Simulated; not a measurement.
Species: Po23+. Configuration: [Kr] 4d10 4f14 5s1.

All-electron calculation, Dirac Kohn-Sham, PBE, spin-unpolarised, spherical densities, point nucleus. Program: a radial shooting solver on a logarithmic mesh with Libxc functionals.

Energy parts (eV):
part                       energy
total                  -599582.61
kinetic                 705453.28
electron-nucleus      -1487343.97
Hartree                 192801.67
exchange-correlation    -10493.59

Orbitals (lengths in bohr, moments of r in powers of bohr; r(max) is where P^2 peaks):
| orbital | occ. | eigenvalue (eV) | <r^4> | <1/r> | <r> | r(max) |
|---|---|---|---|---|---|---|
| 1s1/2 | 2 | -93713.28 | 3.130e-07 | 105.4 | 0.01553 | 0.009468 |
| 2s1/2 | 2 | -17376.99 | 0.00004435 | 26.17 | 0.06462 | 0.05544 |
| 2p1/2 | 2 | -16725.51 | 0.00002600 | 26.09 | 0.05289 | 0.04040 |
| 2p3/2 | 4 | -14266.52 | 0.00004317 | 20.53 | 0.06206 | 0.04834 |
| 3s1/2 | 2 | -4646.182 | 0.001590 | 9.593 | 0.1679 | 0.1560 |
| 3p1/2 | 2 | -4352.144 | 0.001371 | 9.498 | 0.1585 | 0.1451 |
| 3p3/2 | 4 | -3798.383 | 0.001987 | 8.038 | 0.1751 | 0.1611 |
| 3d3/2 | 4 | -3320.090 | 0.001289 | 7.940 | 0.1518 | 0.1248 |
| 3d5/2 | 6 | -3202.947 | 0.001439 | 7.621 | 0.1568 | 0.1291 |
| 4s1/2 | 2 | -1504.786 | 0.03333 | 4.106 | 0.3676 | 0.3490 |
| 4p1/2 | 2 | -1375.930 | 0.03462 | 3.998 | 0.3676 | 0.3459 |
| 4p3/2 | 4 | -1236.371 | 0.04841 | 3.500 | 0.4009 | 0.3776 |
| 4d3/2 | 4 | -1027.161 | 0.05261 | 3.319 | 0.4010 | 0.3671 |
| 4d5/2 | 6 | -1000.696 | 0.05777 | 3.211 | 0.4111 | 0.3764 |
| 4f5/2 | 6 | -727.5969 | 0.06549 | 2.932 | 0.4063 | 0.3271 |
| 4f7/2 | 8 | -721.1148 | 0.06829 | 2.893 | 0.4112 | 0.3312 |
| 5s1/2 | 1 | -674.8849 | 0.4832 | 1.945 | 0.7319 | 0.7143 |
| 5p1/2 | 0 | -623.2880 | 0.5519 | 1.867 | 0.7540 | 0.7336 |
| 5p3/2 | 0 | -583.5072 | 0.7109 | 1.706 | 0.8047 | 0.7883 |
| 6s1/2 | 0 | -390.6083 | 3.713 | 1.156 | 1.228 | 1.265 |

The highest occupied level is 5s1/2 at -674.88 eV. Summed over all electrons, <r^2> = 7.166 bohr^2, which gives a Langevin (diamagnetic) susceptibility term of -5.68 x 10^-6 cm^3/mol.

Timing: the calculation behind this took 0.2 s of wall time on one thread (processor not recorded).
